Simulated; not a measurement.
Ideal-gas functions of CH$_{3}$NSiTe, SMILES `C1=N[SiH2][Te]1` at 298.15 K and 1 bar, from a frequency run at PBE0-D4/def2-TZVP.

Molar mass 184.73 g/mol, point group Cs (symmetry number 1), electronic degeneracy 1, moments of inertia 67.462, 227.062, 288.526 u Å². Harmonic wavenumbers (cm⁻¹, unscaled): 252, 329, 341, 512, 577, 656, 748, 789, 869, 943, 1251, 1610, 2239, 2255, 3076.

Use S(trans) = R[1.5 ln M + 2.5 ln T − 1.1517]; rotational temperatures θ = 24.2544 K / I; S(rot) = R[ln(√π/σ · √(T³/θAθBθC)) + 1.5]; for each mode x = 1.438777 ν̃/T, S = R[x/(eˣ − 1) − ln(1 − e⁻ˣ)] and H = RT x/(eˣ − 1); 1 cm⁻¹ = 0.0119627 kJ/mol; R = 8.31446 J/(mol·K).

Q: By hand: the entropy, in J/(mol·K).

A: Translation 173.9. Rotation: θ = 0.3595, 0.1068, 0.0841 K, giving 112.1. Vibration, mode by mode: 7.18, 5.29, 5.05, 2.63, 2.05, 1.52, 1.06, 0.91, 0.66, 0.49, 0.14, 0.03, 0.00, 0.00, 0.00, in all 27.0. Electronic 0.0. Sum 313.0 J/(mol·K).

Q: By hand: H − E and G − E in kJ/mol, counted from the electronic energy.

A: Zero-point energy ½ × 16447 × 0.0119627 = 98.4; thermal vibration 5.4; translation, rotation and pV give 4 RT = 9.9. H − E = 113.7 kJ/mol, and G − E = 113.7 − 298.15 × 313.0/1000 = 20.4 kJ/mol.

Vibration gives 9 % of the entropy.

Wall-clock times of runs on this molecule (7 atoms): PBE0-D4/def2-TZVP relaxation, 21 s; PBE0-D4/def2-TZVP vibrational analysis, 76 s. They ran on 2 threads of Intel Xeon 6975P-C. The hosts were shared, so the times are rough. The program was a development build.
